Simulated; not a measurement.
Species: the tungsten ion W4+. Configuration: [Xe] 4f14 5d2. Calculated with a radial shooting solver on a logarithmic mesh with Libxc functionals: scalar-relativistic Kohn-Sham, r2SCAN, spin-polarised, spherical densities, finite nucleus; open shells are filled with parallel spins first (spin-orbit coupling, left out, can overturn this in heavy ions); meta-GGA in the generalised Kohn-Sham scheme; Fermi nuclear charge, rms radius 5.3658 fm.

Unscreened Slater integrals over Kohn-Sham orbitals (eV). They are taken over the spin-up orbitals. Empty in this configuration: 6s.

\begin{tabular}{lr}
integral & value \\ \hline
F0(5d,5d) & 14.900 \\
F2(5d,5d) & 7.9015 \\
F4(5d,5d) & 5.2734 \\
F0(5d,4f) & 18.968 \\
F2(5d,4f) & 4.6466 \\
F4(5d,4f) & 2.2247 \\
G1(5d,4f) & 1.8186 \\
G3(5d,4f) & 1.5982 \\
G5(5d,4f) & 1.2490 \\
F0(5d,5p) & 16.813 \\
F2(5d,5p) & 8.4253 \\
G1(5d,5p) & 10.099 \\
G3(5d,5p) & 6.2762 \\
F0(5d,5s) & 17.487 \\
G2(5d,5s) & 6.5867 \\
F0(5d,6s) & 11.477 \\
G2(5d,6s) & 2.9339 \\
F0(4f,4f) & 41.447 \\
F2(4f,4f) & 20.033 \\
F4(4f,4f) & 12.638 \\
F6(4f,4f) & 9.1127 \\
F0(4f,5p) & 24.351 \\
F2(4f,5p) & 7.8335 \\
G2(4f,5p) & 3.4690 \\
G4(4f,5p) & 2.7978 \\
F0(4f,5s) & 27.279 \\
G3(4f,5s) & 4.3010 \\
F0(4f,6s) & 13.126 \\
G3(4f,6s) & 0.54474 \\
F0(5p,5p) & 19.977 \\
F2(5p,5p) & 10.825 \\
F0(5p,5s) & 21.280 \\
G1(5p,5s) & 14.267 \\
F0(5p,6s) & 12.159 \\
G1(5p,6s) & 1.1612 \\
F0(5s,5s) & 22.972 \\
F0(5s,6s) & 12.408 \\
G0(5s,6s) & 0.68140 \\
F0(6s,6s) & 10.013 \\
\end{tabular}

Derived for the open shells (J is the average intra-shell exchange parameter used in DFT+U). 5d: Racah B = F2/49 - 5 F4/441 = 0.1015 eV, C = 35 F4/441 = 0.4185 eV, C/B = 4.12, F4/F2 = 0.667, J = (F2 + F4)/14 = 0.9411 eV.

Time and hardware: the run behind this took 0.24 s (wall time) on one thread of Arm Neoverse V2. The host was shared, so the time is rough.
